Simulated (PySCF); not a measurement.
Isomers of C9H12, mass 120.094 u with the commonest isotopes. Theory: PBE0/pcSseg-1 in PySCF (dipole) on a GFN2-xTB geometry, gas phase. One conformer each, none proved a minimum here; rigid rotors.

Question: Order these by rotational constant A, largest first.
A. `[CH2:1]=[CH:2][C:3]([CH:4]=[CH2:5])([CH:6]=[CH2:7])[CH:8]=[CH2:9]` with C1–C2–C3–C4 25°, C2–C3–C4–C5 -142°, C2–C3–C6–C7 -25°, C2–C3–C8–C9 -97° (tetravinylmethane)
B. `[CH:1]#[C:2][C@@H:3]1[CH2:4][CH2:5][C:6](=[CH2:7])[C@H:8]1[CH3:9]` with C2–C3–C4–C5 -162°, C3–C4–C5–C6 34°, C4–C5–C6–C7 164°, C5–C6–C8–C9 -132°
C. `[CH2:1]1[CH2:2][CH:3]1[C@:4]12[CH2:5][C@@H:6]3[C@H:7]([CH2:8]1)[C@H:9]23` with C2–C3–C4–C5 -150°
D. `[CH:1]#[C:2][C:3]1([CH:4]=[CH2:5])[CH2:6][CH2:7][CH2:8][CH2:9]1` with C2–C3–C4–C5 -4°, C2–C3–C6–C7 -157°, C3–C6–C7–C8 29°, C6–C7–C8–C9 -8°, C7–C8–C9–C3 -17°
E. `[CH3:1][CH2:2][CH2:3][c:4]1[cH:5][cH:6][cH:7][cH:8][cH:9]1` with C1–C2–C3–C4 -67°, C2–C3–C4–C5 97°

Answer: C (3598 MHz), E (3297 MHz), B (2811 MHz), D (2442 MHz), A (1531 MHz).

Question: Order these by rotational constant C, largest first.
A. `[CH:1]#[C:2][C:3]1([CH:4]=[CH2:5])[CH2:6][CH2:7][CH2:8][CH2:9]1` with C2–C3–C4–C5 -4°, C2–C3–C6–C7 -157°, C3–C6–C7–C8 29°, C6–C7–C8–C9 -8°, C7–C8–C9–C3 -17°
B. `[CH2:1]1[CH2:2][CH:3]1[C@:4]12[CH2:5][C@@H:6]3[C@H:7]([CH2:8]1)[C@H:9]23` with C2–C3–C4–C5 -150°
C. `[CH3:1][CH2:2][CH2:3][c:4]1[cH:5][cH:6][cH:7][cH:8][cH:9]1` with C1–C2–C3–C4 -67°, C2–C3–C4–C5 97° (propylbenzene)
D. `[CH2:1]=[CH:2][C:3]([CH:4]=[CH2:5])([CH:6]=[CH2:7])[CH:8]=[CH2:9]` with C1–C2–C3–C4 25°, C2–C3–C4–C5 -142°, C2–C3–C6–C7 -25°, C2–C3–C8–C9 -97° (tetravinylmethane)
E. `[CH:1]#[C:2][CH:3]=[C:4]1[CH2:5][CH2:6][CH2:7][CH2:8][CH2:9]1` with C3–C4–C5–C6 123°, C4–C5–C6–C7 55°, C5–C6–C7–C8 -58°, C6–C7–C8–C9 58°

Answer: D (1387 MHz), B (1271 MHz), A (1149 MHz), C (965.7 MHz), E (857.9 MHz).

Question: Order these by radius of gyration √(Σ m r²/M), largest first.
A. `[CH:1]#[C:2][CH:3]=[C:4]1[CH2:5][CH2:6][CH2:7][CH2:8][CH2:9]1` with C3–C4–C5–C6 123°, C4–C5–C6–C7 55°, C5–C6–C7–C8 -58°, C6–C7–C8–C9 58°
B. `[CH:1]#[C:2][C@@H:3]1[CH2:4][CH2:5][C:6](=[CH2:7])[C@H:8]1[CH3:9]` with C2–C3–C4–C5 -162°, C3–C4–C5–C6 34°, C4–C5–C6–C7 164°, C5–C6–C8–C9 -132°
C. `[CH2:1]=[CH:2][C:3]([CH:4]=[CH2:5])([CH:6]=[CH2:7])[CH:8]=[CH2:9]` with C1–C2–C3–C4 25°, C2–C3–C4–C5 -142°, C2–C3–C6–C7 -25°, C2–C3–C8–C9 -97° (tetravinylmethane)
D. `[CH2:1]1[CH2:2][CH:3]1[C@:4]12[CH2:5][C@@H:6]3[C@H:7]([CH2:8]1)[C@H:9]23` with C2–C3–C4–C5 -150°
E. `[CH3:1][CH2:2][CH2:3][c:4]1[cH:5][cH:6][cH:7][cH:8][cH:9]1` with C1–C2–C3–C4 -67°, C2–C3–C4–C5 97°

Answer: A (2.259 Å), E (2.177 Å), B (2.152 Å), C (2.066 Å), D (1.944 Å).

```
                              SMILES  point group  Ia (u·Å²)  Ib (u·Å²)  Ic (u·Å²)      κ  μa (D)  μb (D)  μc (D)
                   C=CC(C=C)(C=C)C=C           S4     330.01     330.62     364.36   0.96    0.00    0.00    0.00
                         CCCc1ccccc1           C1     153.30     461.36     523.31  -0.89    0.38    0.08    0.07
C1CC1[C@]12C[C@@H]3[C@H](C1)[C@@H]32           Cs     140.44     369.68     397.77  -0.92    0.16    0.00    0.13
                       C#CC=C1CCCCC1           C1     142.47     494.52     589.08  -0.88    1.40    0.14    0.14
                     C#CC1(C=C)CCCC1      near Cs     206.94     366.67     439.88  -0.65    0.86    0.05    0.01
            C#C[C@@H]1CCC(=C)[C@H]1C           C1     179.78     399.59     532.87  -0.66    0.37    0.28    0.20
```

Timing: 6 timed runs behind this (PBE0/pcSseg-1 NMR shielding; inputs of 21 atoms) took 37 to 76 s of wall time each (median 42 s), on one thread of Arm Neoverse N1 or Arm Neoverse V1 (where recorded). Some hosts were shared, so the times are rough.
